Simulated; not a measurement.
The numbers below are computed, except where a source is named.
All-electron atom: Rf10+ in [Rn] 5f7 6f1 (not the ground configuration).

Level of theory: scalar-relativistic Kohn-Sham, r2SCAN, spin-polarised, spherical densities, finite nucleus; open shells are filled with parallel spins first (spin-orbit coupling, left out, can overturn this in heavy ions); meta-GGA in the generalised Kohn-Sham scheme; Fermi nuclear charge, rms radius 5.95 fm (estimated from 0.836 A^(1/3) + 0.57 fm) (a radial shooting solver on a logarithmic mesh with Libxc functionals).

Energy parts (eV):
total: -1045823.01
kinetic: 1308471.16
electron-nucleus: -2701443.43
Hartree: 363052.47
exchange-correlation: -15903.22

Orbitals (lengths in bohr, moments of r in powers of bohr; <r^-3> diverges for s and p1/2; r(90%) holds 90 % of the orbital's charge):
| orbital | occ. | eigenvalue (eV) | <1/r> | <r^-3> | r(90%) |
|---|---|---|---|---|---|
| 1s up | 1 | -158004.5 | 156.3 | - | 0.0211 |
| 1s down | 1 | -158004.5 | 156.3 | - | 0.0211 |
| 2s up | 1 | -31250.92 | 36.95 | - | 0.0742 |
| 2s down | 1 | -31250.90 | 36.95 | - | 0.0742 |
| 2p up | 3 | -24662.91 | 28.36 | 81700 | 0.0752 |
| 2p down | 3 | -24662.86 | 28.36 | 81700 | 0.0752 |
| 3s up | 1 | -8357.769 | 13.41 | - | 0.180 |
| 3s down | 1 | -8355.366 | 13.41 | - | 0.180 |
| 3p up | 3 | -6573.044 | 11.05 | 20860 | 0.194 |
| 3p down | 3 | -6570.418 | 11.06 | 20870 | 0.194 |
| 3d up | 5 | -5309.438 | 10.07 | 2026 | 0.184 |
| 3d down | 5 | -5307.401 | 10.07 | 2027 | 0.184 |
| 4s up | 1 | -2431.801 | 5.879 | - | 0.373 |
| 4s down | 1 | -2430.756 | 5.874 | - | 0.373 |
| 4p up | 3 | -1850.109 | 4.976 | 5865 | 0.414 |
| 4p down | 3 | -1849.530 | 4.973 | 5856 | 0.414 |
| 4d up | 5 | -1366.188 | 4.475 | 532.1 | 0.437 |
| 4d down | 5 | -1365.361 | 4.473 | 531.4 | 0.436 |
| 4f up | 7 | -891.4449 | 4.128 | 123.7 | 0.435 |
| 4f down | 7 | -889.4889 | 4.127 | 123.5 | 0.434 |
| 5s up | 1 | -727.1961 | 2.738 | - | 0.737 |
| 5s down | 1 | -720.9592 | 2.756 | - | 0.734 |
| 5p up | 3 | -537.9074 | 2.320 | 1576 | 0.840 |
| 5p down | 3 | -529.7159 | 2.333 | 1599 | 0.838 |
| 5d up | 5 | -364.9843 | 1.994 | 127.1 | 0.962 |
| 5d down | 5 | -355.9805 | 2.000 | 128.3 | 0.963 |
| 5f up | 7 | -200.4414 | 1.607 | 21.67 | 1.19 |
| 5f down | 0 | -191.8256 | 1.598 | 21.49 | 1.21 |
| 6s up | 1 | -246.5618 | 1.310 | - | 1.45 |
| 6s down | 1 | -241.2583 | 1.287 | - | 1.47 |
| 6p up | 3 | -188.4523 | 1.090 | 393.6 | 1.70 |
| 6p down | 3 | -184.8918 | 1.074 | 378.4 | 1.71 |
| 6d up | 0 | -133.9856 | 0.8878 | 27.87 | 2.07 |
| 6d down | 0 | -130.5445 | 0.8912 | 28.20 | 2.06 |
| 6f up | 1 | -86.6929 | 0.6600 | 4.109 | 2.77 |
| 6f down | 0 | -81.1841 | 0.6728 | 4.500 | 2.82 |
| 7s up | 0 | -114.8094 | 0.6841 | - | 2.66 |
| 7s down | 0 | -109.6816 | 0.6994 | - | 2.68 |
| 7p up | 0 | -94.6353 | 0.5836 | 126.8 | 3.07 |
| 7p down | 0 | -88.7175 | 0.5764 | 125.7 | 3.16 |
| 7f up | 0 | -53.5506 | 0.4072 | 1.955 | 4.65 |

The highest occupied level is 6f up at -86.693 eV. The configuration is held as typed, so some empty levels lie below it. Spin moment in Bohr magnetons: 8. The spin density at the nucleus is -48.6 e/bohr^3 (1s 0.5, 2s -8.3, 3s -130.5, 4s 162.7, 5s -384.1, 6s 311.2). Summed over all electrons, <r^2> = 33.17 bohr^2, which gives a Langevin (diamagnetic) susceptibility term of -26.3 x 10^-6 cm^3/mol.

Cost: the calculation behind this took 0.43 s of wall time on one thread (processor not recorded).
